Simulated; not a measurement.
Born–Oppenheimer molecular dynamics of Cl3F3H2W (9 atoms, charge 0, multiplicity 1). It starts at the highest image of a converged band. Of that band: The profile has 2 maxima (images 2, 5) with wells between them (image 3): this band takes more than one step, which may be the mechanism or a detour left from its start path. A structure lower than the last end lies on the path between it and the top, so the climb from that side starts below the end, which may itself be a saddle point or a shallow side well. Neighbouring images differ by up to 2.1 eV, so the band resolves the path poorly. A vibrational analysis at the climbing image gives one clearly imaginary mode, 513i cm⁻¹: a first-order saddle point.

Computed with an electronic-structure code, RKS BHLYP-D4/def2-SVP.

* ensemble: NVE (velocity Verlet)
* time step: 0.5 fs
* steps asked: 131
* starting velocities drawn for: 300 K
* seed: 10908

First frame:

```xyz
9
Properties=species:S:1:pos:R:3
W 0.118 -0.047 -0.283
H 0.449 -0.010 1.705
F 1.926 -0.288 -0.203
Cl 0.426 2.137 -0.567
F -1.557 0.277 0.366
F -0.090 -1.834 0.218
Cl -0.324 -0.623 -2.416
Cl 0.936 2.719 1.977
H 0.596 0.793 1.806
```

**Question.** How far do the bonds stretch over the last three quarters of this one trajectory? (Pairs bonded in most of those frames.)

**Answer.** 
```csv
bond,mean (Å),spread (Å),shortest,longest
W1–H2,1.754,0.132,1.52,1.93
W1–F3,1.833,0.024,1.80,1.87
W1–Cl4,2.232,0.015,2.21,2.26
W1–F5,1.833,0.023,1.80,1.87
W1–F6,1.865,0.025,1.83,1.91
W1–Cl7,2.327,0.042,2.27,2.38
Cl8–H9,1.409,0.211,1.09,1.84
```

Pairs bonded in part of these frames only: Cl8–H9 88 %.

Mean temperature of the second half: 1289 K. The conserved energy stayed within 1.6 meV per atom of its start (net change -0.12 meV per atom), so the integration is sound. The kinetic energy rose, since the run started high on the potential surface and went downhill. It ends in pieces (Cl2F3HW + ClH), so much of that is their flight and rotation, not heat. A run of 0.066 ps of so small a system gives no equilibrium averages. The orbitals stay closed-shell, which can raise the energy where a bond breaks towards radicals; this wasn't checked here.

The run took 6.8 min on 4 threads of AMD EPYC 7B13 (Zen 3), on a shared host, peak memory 0.43 GiB.
